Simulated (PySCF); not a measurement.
Isomers of C5H16N2Si2, from PySCF, PBE0-D3(BJ)/def2-SVP geometry optimisation, gas phase. One conformer each, no zero-point energy, no frequencies.

Question: Which isomer lies lowest at this level?
A. `[CH3:1][CH2:2][C:3]([CH3:4])([CH3:5])[N:6]1[SiH2:7][NH:8][SiH2:9]1` with C1–C2–C3–C4 -179°, C2–C3–N6–Si7 49°: A = 1648, B = 905.1, C = 809.2 MHz, dipole 0.13 D
B. `[CH3:1][CH2:2][CH2:3][Si@H:4]1[NH:5][Si@@H:6]([CH2:7][CH3:8])[NH:9]1` with C1–C2–C3–Si4 179°, C2–C3–Si4–N5 65°, N5–Si6–C7–C8 166°: A = 2350, B = 509.5, C = 481.0 MHz, dipole 0.82 D
C. `[CH3:1][C@@H:2]1[CH2:3][SiH2:4][NH:5][Si@H:6]1[N:7]([CH3:8])[CH3:9]` with N5–Si6–N7–C8 49°, C1–C2–C3–Si4 -165°, C2–C3–Si4–N5 29°, C3–Si4–N5–Si6 -9°, Si4–N5–Si6–N7 -132°: A = 1680, B = 844.3, C = 658.5 MHz, dipole 0.94 D

Answer: B. That is `CCC[Si@H]1N[Si@@H](CC)N1`, 17.4 kcal/mol below the next.

| SMILES | mapped SMILES | E (Eh) | relative (kcal/mol) | relative (kJ/mol) | dipole (D) |
| --- | --- | --- | --- | --- | --- |
| CCC[Si@H]1N[Si@@H](CC)N1 | [CH3:1][CH2:2][CH2:3][Si@H:4]1[NH:5][Si@@H:6]([CH2:7][CH3:8])[NH:9]1 | -887.76496 | 0.0 | 0.0 | 0.82 |
| CCC(C)(C)N1[SiH2]N[SiH2]1 | [CH3:1][CH2:2][C:3]([CH3:4])([CH3:5])[N:6]1[SiH2:7][NH:8][SiH2:9]1 | -887.73729 | 17.4 | 72.6 | 0.13 |
| C[C@@H]1C[SiH2]N[Si@H]1N(C)C | [CH3:1][C@@H:2]1[CH2:3][SiH2:4][NH:5][Si@H:6]1[N:7]([CH3:8])[CH3:9] | -887.73669 | 17.7 | 74.2 | 0.94 |

As drawn, the lowest has a four-membered ring, which the highest lacks.

Time and hardware: 3 timed runs behind this (PBE0-D3(BJ)/def2-SVP geometry optimisation; inputs of 25 atoms) took 4.5 to 17 min of wall time each, on one thread of various AMD EPYC and Arm Neoverse processors. The hosts were shared, so the times are rough.
